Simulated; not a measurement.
Two structures of CH6AlClO, closed shell, reached by relaxing down either side of one saddle point (PBE0-D4/def2-TZVP). Energies are electronic, without zero-point energy. Basis: def2-TZVPP and def2-QZVPP; cores frozen in the correlated methods. Extrapolation: Hartree–Fock as exp(−7.88 √X), correlation as X^−2.97. First:

Al1  (-0.268, 0.446, 0.345)
H2  (0.641, 1.210, 1.414)
C3  (0.200, 0.289, -1.536)
O4  (-1.880, 0.081, 0.770)
H5  (1.701, -1.149, 1.936)
Cl6  (0.952, -1.879, 1.192)
H7  (1.275, 0.145, -1.682)
H8  (-0.081, 1.195, -2.083)
H9  (-0.322, -0.547, -2.010)
H10  (-2.218, 0.211, 1.655)
(Å)

Second:

```
10
angstrom
Al -0.3829 -0.5072 0.2013
H 0.9256 1.0876 1.5373
C 0.2589 0.1653 -1.4901
O -1.6892 0.2345 0.9811
H 1.4524 0.5524 1.4973
Cl 0.3615 -2.3080 1.0113
H 1.3436 0.0635 -1.5745
H -0.0039 1.2174 -1.6235
H -0.1826 -0.3942 -2.3202
H -2.0833 -0.1113 1.7802
```

**Question.** Which bonds change from the first to the second?

**Answer.** CH₅AlO ([CH3][AlH][OH]) + HCl → CH₄AlClO ([CH3][Al]([OH])[Cl]) + H₂; bonds formed: Al1–Cl6, H2–H5; bonds broken: Al1–H2, H5–Cl6.

**Question.** Give the saddle point's structure and its height above each. (To be estimated.)

**Answer.** Computed: 17.6 kJ/mol above the first and 160.5 kJ/mol above the second (CCSD(T) at an estimated basis limit (MP2 extrapolated from triple and quadruple zeta, plus CCSD(T) − MP2 in triple zeta)).
```xyz
10
angstrom
Al -0.2309 0.2295 0.3383
H 0.8322 0.8034 1.4589
C 0.2279 0.2722 -1.5406
O -1.8453 0.1190 0.8429
H 1.1900 -0.5440 1.6333
Cl 1.0140 -1.8611 1.2886
H 1.2959 0.1052 -1.6997
H -0.0286 1.2389 -1.9844
H -0.3225 -0.4961 -2.0901
H -2.1328 0.1332 1.7530
```

T1 diagnostic: at most 0.011.

Labels in which every atom is bracketed show which atoms are joined, not bond orders.

For scale, one of the runs: CCSD(T)/def2-TZVPP, 230 basis functions, launched by `dft run in.yaml --threads 4 --pin off --events-out ev --progress --plain --max-ram 9574MiB`. Time: 97 s of wall clock on 4 CPU threads of an Intel Xeon; the host was shared. Peak host memory: 3.8 GiB.
